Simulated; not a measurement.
Reaction (hydrogenolysis of a B–O bond): `[SiH3]OBC=S` + H₂ → `BC=S` + `O[SiH3]`

Program: an electronic-structure code. Geometries: PBE0-D4/def2-TZVP. ΔE: electronic, gas phase. CCSD(T)/CBS adds triple-zeta CCSD(T) − MP2 to the extrapolated MP2 energy (def2 sets, frozen cores). This one scheme is used for every species. Functionals use def2-TZVPP. One conformer a species, not always the lowest. Close contacts that the SMILES don't draw, and that count in the energies: S···B 2.17 Å in `BC=S`.

`[SiH3]OBC=S`:

Z-matrix (Å, degrees):
```
Si
O 1 1.661
H 1 1.481 2 107.7
H 1 1.481 2 107.7 3 -118.8
H 1 1.484 2 110.0 3 120.6
B 2 1.348 1 132.1 3 -120.8
C 6 1.571 2 118.1 1 -179.9
H 6 1.200 2 121.4 1 0.1
S 7 1.614 6 122.2 2 179.6
H 7 1.094 6 118.9 2 -0.4
```

H₂:

Cartesian coordinates in Å:
```
H 0.121 0.173 -0.307
H -0.121 -0.173 0.307
```

`BC=S`:

Z-matrix (Å, degrees):
```
B
S 1 2.172
C 1 1.526 2 48.2
H 1 1.196 2 111.9 3 -110.0
H 1 1.196 2 111.9 3 110.0
H 3 1.086 1 145.8 2 180.0
```

`O[SiH3]`:

Z-matrix (Å, degrees):
```
Si
O 1 1.648
H 1 1.489 2 111.7
H 1 1.489 2 111.7 3 120.9
H 1 1.481 2 105.9 3 -119.6
H 2 0.957 1 117.9 3 -60.5
```

```tsv
species	PBE energy (Eh)
`[SiH3]OBC=S`	-828.48993
H₂	-1.16614
`BC=S`	-462.66736
`O[SiH3]`	-366.95617
```

(1) Work out ΔE.

Largest T1 diagnostic among the species: 0.021, so the coupled-cluster value is less sure than usual.

Answers

(1) ΔE = (-462.66736) + (-366.95617) − (-828.48993) − (-1.16614) = 0.03254 Eh = +20.4 kcal/mol. CCSD(T)/CBS gives +26.4 kcal/mol.

Leaving LDA and LC-ωPBE aside and taking each functional with its dispersion term where it has one, the values, not all of them listed here, spread over 7.2 kcal/mol, from PBE-D4 to BHLYP-D4. The D4 term adds +1.8 kcal/mol with B3LYP and +1.1 kcal/mol with PBE0; it sums over pairs of atoms, weighted by their polarisabilities, and B3LYP, whose exchange is more repulsive, gets the larger term. In def2-TZVPP, CCSD(T) changes the Hartree–Fock value by −3.4 kcal/mol (the triples alone add −0.6 kcal/mol) and MP2 changes it by −3.7 kcal/mol.

B3LYP here is the variant with VWN-RPA as its local correlation; programs differ in this.

Wall times of runs on species here (2 to 10 atoms): PBE0-D4/def2-TZVPP single point (4 runs), 0.05 to 1.5 s each; BHLYP-D4/def2-TZVPP single point (4 runs), 0.1 to 1.6 s each; PBE-D4/def2-TZVPP single point (4 runs), 0.1 to 1.4 s each; CCSD(T)/def2-TZVPP single point (4 runs), 0.1 to 29 s each; PBE0-D4/def2-TZVP relaxation (4 runs), 0.15 s to 1.7 min each; PBE0-D4/def2-TZVP vibrational analysis (4 runs), 0.15 to 68 s each. They ran on 2 to 4 threads of Intel Xeon 6975P-C (where recorded). Some hosts were shared with other jobs. The program was a development build.
